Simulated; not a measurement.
Results of a calculation; reference values are marked as such.
Species: neutral rhenium. Configuration: [Kr] 4d10 4f14 5s2 5p5 5d5 6s2 6d1 (not the ground configuration).

Level of theory: non-relativistic Kohn-Sham, r2SCAN, spin-polarised, spherical densities, point nucleus; open shells are filled with parallel spins first (spin-orbit coupling, left out, can overturn this in heavy ions); meta-GGA in the generalised Kohn-Sham scheme; relativity is left out, which matters for an element this heavy (a radial shooting solver on a logarithmic mesh with Libxc functionals).

Energy parts (Ry):
| part | energy |
|---|---|
| total | -31574.0789 |
| kinetic | 31566.0424 |
| electron-nucleus | -75136.8307 |
| Hartree | 12624.4581 |
| exchange-correlation | -627.7487 |

Orbitals (lengths in bohr, moments of r in powers of bohr):
orbital  occ.  eigenvalue (Ry)       <r^4>   <1/r>      <r>
1s up       1        -4825.515   7.498e-07   74.44  0.02020
1s down     1        -4825.505   7.498e-07   74.44  0.02020
2s up       1        -798.1942   0.0001220   17.49  0.08526
2s down     1        -798.1543   0.0001220   17.49  0.08526
2p up       3        -765.2120  0.00007675   17.50  0.07213
2p down     3        -765.1773  0.00007675   17.50  0.07213
3s up       1        -184.4087    0.004222   6.745   0.2161
3s down     1        -184.4031    0.004221   6.746   0.2160
3p up       3        -169.0878    0.003768   6.687   0.2063
3p down     3        -169.0767    0.003766   6.687   0.2063
3d up       5        -140.5851    0.002558   6.603   0.1809
3d down     5        -140.5588    0.002558   6.603   0.1809
4s up       1        -38.44537     0.09784   2.914   0.4804
4s down     1        -38.41520     0.09769   2.912   0.4805
4p up       3        -31.94316      0.1079   2.819   0.4872
4p down     3        -31.90915      0.1076   2.818   0.4872
4d up       5        -20.10660      0.1367   2.621   0.5025
4d down     5        -20.06301      0.1354   2.622   0.5020
4f up       7         -4.63934      0.3429   2.208   0.5645
4f down     7         -4.56852      0.3170   2.222   0.5587
5s up       1         -6.09540       3.056   1.157    1.136
5s down     1         -5.69799       2.929   1.174    1.123
5p up       3         -4.15883       4.608   1.048    1.243
5p down     2         -3.73641       4.521   1.063    1.231
5d up       5         -1.21357       18.34  0.7754    1.668
5d down     0         -0.80615       28.44  0.7454    1.776
6s up       1         -0.72929       149.3  0.4307    2.957
6s down     1         -0.62569       204.5  0.3842    3.219
6p up       0         -0.35509       442.8  0.3376    3.768
6p down     0         -0.29990       406.9  0.3224    3.816
6d up       1         -0.05150       18920  0.1267    9.635
7s up       0         -0.11409       10430  0.1409    8.686

The highest occupied level is 6d up at -0.701 eV. The configuration is held as typed, so some empty levels lie below it. The spin density at the nucleus is 1.053 e/bohr^3 (1s -0.350, 2s -0.469, 3s 0.024, 4s 1.397, 5s -5.474, 6s 5.925). Summed over all electrons, <r^2> = 167.8 bohr^2, which gives a Langevin (diamagnetic) susceptibility term of -133 x 10^-6 cm^3/mol. Virial ratio -V/T = 2.00025. Spin moment in Bohr magnetons: 7.

Timing: the calculation behind this took 0.29 s on one thread (processor not recorded).
